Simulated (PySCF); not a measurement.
Shifts of the heteroatoms

Atom-mapped SMILES (the numbers label the heavy atoms): `[CH3:1][CH2:2][n:3]1[n:4][n:5][c:6]([SiH3:7])[c:8]1[CH3:9]`. Hydrogens are named by the atom that carries them.

Calculated, not measured (PySCF 2.14.0 with density-fitted response routines): structure optimised with GFN2-xTB, shieldings: GIAO PBE0/pcSseg-1. Rapidly exchanging positions averaged, no solvent, one computed conformer, relativity neglected.

Question: Where does 29Si resonate?

Answer: 
```csv
atoms,environment,σ (ppm),δ (ppm)
Si7,"silicon bonded to C, 3 H",435.9,-78.3
```

Shieldings were converted by a linear fit to measured shifts: 29Si (scatter 8.9 ppm rms, 25.8 ppm with the 6 outliers that the fit left out vs TMS, solution or neat liquid). Occasional misses reach two or three times the rms, and more in compound classes unlike the fitted ones.

On a 600 MHz spectrometer 29Si resonates near 119.2 MHz, so 1 ppm is 119.2 Hz.

Question: What are the 15N shifts?

Answer: 
```csv
atoms,environment,σ (ppm),δ (ppm)
N4,pyridine-type nitrogen of an azole,-139.4,-19.7
N5,pyridine-type nitrogen of an azole,-134.2,-24.4
N3,pyrrole-type ring nitrogen,-8.4,-140.3
```

Shieldings were converted by a linear fit to measured shifts: 15N (scatter 6.3 ppm rms vs CH3NO2, solution or neat liquid). Occasional misses reach two or three times the rms, and more in compound classes unlike the fitted ones.

On a 300 MHz spectrometer 15N resonates near 30.4 MHz, so 1 ppm is 30.4 Hz.

The PBE0/pcSseg-1 NMR shielding run behind this (20 atoms in its input) needed 2.5 min (wall time) on one thread (processor not recorded).
